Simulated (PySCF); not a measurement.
H6AlNO2SSi, singlet, at the geometry of the source list.

Input for PySCF:
```python
from pyscf import gto, scf, dft, solvent

mol = gto.M(
    atom='''
Si    1.319600   -0.445300    0.984000
N     1.535100    0.041900   -0.657200
S    -0.328400    0.516100    2.012500
Al   -1.442200    0.303200    0.119700
O    -1.528200    1.570000   -0.929800
O    -1.978900   -1.214300   -0.221200
H     1.129200   -1.889600    0.924000
H     2.496100   -0.001700    1.713900
H     1.859300    0.979200   -0.840200
H     0.819600   -0.212700   -1.322500
H    -1.503200    2.403000   -1.372200
H    -2.378100   -2.049700   -0.410900
''',
    basis='6-31g',
    charge=0,
    spin=0,
    verbose=4,
)

mf = dft.RKS(mol)
mf.xc = 'm062x'
mf = mf.PCM()
mf.with_solvent.method = 'IEF-PCM'
mf.with_solvent.eps = 46.826
mf.kernel()
```

**Question.** What nuclear repulsion energy does M062X/6-31G, IEF-PCM(dimethylsulfoxide) (PySCF) give?

**Answer.** 449.8209 Eh

**Question.** Predict the total energy from M062X/6-31G, IEF-PCM(dimethylsulfoxide).

**Answer.** -1138.777499 Ha

**Question.** Estimate the number of basis functions that M062X/6-31G, IEF-PCM(dimethylsulfoxide) returns for this input.

**Answer.** 78

**Question.** Give the Mulliken (on the basis functions themselves) charges in atom order at the level M062X/6-31G, IEF-PCM(dimethylsulfoxide).

**Answer.** Si1 0.67, N2 -1.02, S3 -0.57, Al4 1.36, O5 -0.99, O6 -1.00, H7 -0.07, H8 -0.07, H9 0.38, H10 0.37, H11 0.46, H12 0.46

**Question.** Roughly what does it cost on one core?

**Answer.** roughly 60 core-seconds.
